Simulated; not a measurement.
**A small benchmark: atomisation enthalpy at 298 K**

10 molecules with oxygen; the atomisation enthalpy at 298 K in kJ/mol, computed less measured. Shapes, held fixed at every level: PBE0-D4/def2-TZVP. Flexible molecules stand in one conformer, not always the lowest. Thermal terms are harmonic and unscaled (PBE0-D4/def2-TZVP); the spin-orbit lowering of the free atoms is taken from their spectra. Programs: an electronic-structure code. Measured values: Active Thermochemical Tables, CRC Handbook of Chemistry and Physics, NIST-JANAF tables.

Levels: A = B3LYP-D4/def2-TZVPP; B = MP2/def2-SVP; C = CCSD/def2-TZVPP.

| molecule | from tabulated heats | A | B | C |
| --- | --- | --- | --- | --- |
| N2O (nitrous oxide) | 1112 | +25 | -29 | -144 |
| SO2 (sulfur dioxide) | 1072 | -36 | -160 | -137 |
| CH2O2 (formic acid) | 2030 | -8 | -53 | -114 |
| SO2F2 (SMILES O=S(=O)(F)F) | 1693 | -53 | -270 | -176 |
| H3NO (hydroxylamine) | 1419 | +6 | -133 | -89 |
| C2H3BrO (acetyl bromide) | 2639 | -5 | -76 | -140 |
| C3H2O3 (vinylene carbonate) | 3753 | -37 | -77 | -257 |
| C3H4O2 (2-oxetanone) | 3804 | -12 | -91 | -196 |
| C3H6O2 (propionic acid) | 4413 | -13 | -129 | -200 |
| C4H6O3 (propylene carbonate) | 5506 | -48 | -162 | -300 |

Question: Sum up the errors.

Answer: 
```
              level                   kind  mean error  mean absolute error  worst case
B3LYP-D4/def2-TZVPP          global hybrid       -18.1                 24.3       SO2F2
       MP2/def2-SVP    perturbation theory      -118.0                118.0       SO2F2
    CCSD/def2-TZVPP  coupled cluster or CI      -175.3                175.3      C4H6O3
```

On this set B3LYP-D4/def2-TZVPP has the smallest mean absolute error and CCSD/def2-TZVPP the largest. B3LYP-D4/def2-TZVPP is too low in 8 of 10; MP2/def2-SVP is too low in 10 of 10; CCSD/def2-TZVPP is too low in 10 of 10. The heats of C2H3BrO come from older tables and can be uncertain by 10 kJ/mol or more. The tabulated values of SO2F2, C4H6O3 are in doubt (older tables, estimates, or at odds with other calculations) and kept here. Over the 8 molecules whose values aren't doubted the mean absolute errors are A 17.8; B 93.5; C 159.6. Correlated wave functions converge slowly with the basis. CCSD also lacks the triples, which bind further. Relativity is left out for Br. Outer-core shells of Br are correlated in most correlated rows, in sets that cover them unevenly. The set is small.

Run times: 40 timed runs behind this (inputs of 3 to 13 atoms) took 0.4 s to 2.1 min of wall time each (median 4.2 s), on 2 to 4 threads of various AMD EPYC, Arm Neoverse and Intel Xeon processors (where recorded), plus one NVIDIA H100 GPU for 4 of the runs. For example: B3LYP-D4/def2-TZVPP single point (10 runs), 0.6 to 8 s each on 2 to 4 threads, plus one NVIDIA H100 GPU for one of the runs; PBE0-D4/def2-TZVP vibrational analysis (10 runs), 4.9 s to 2.1 min each on 2 to 4 threads, plus one NVIDIA H100 GPU for one of the runs. The times give a sense of scale, and aren't a controlled comparison. Some hosts and some GPUs were shared with other jobs. The program was a development build.
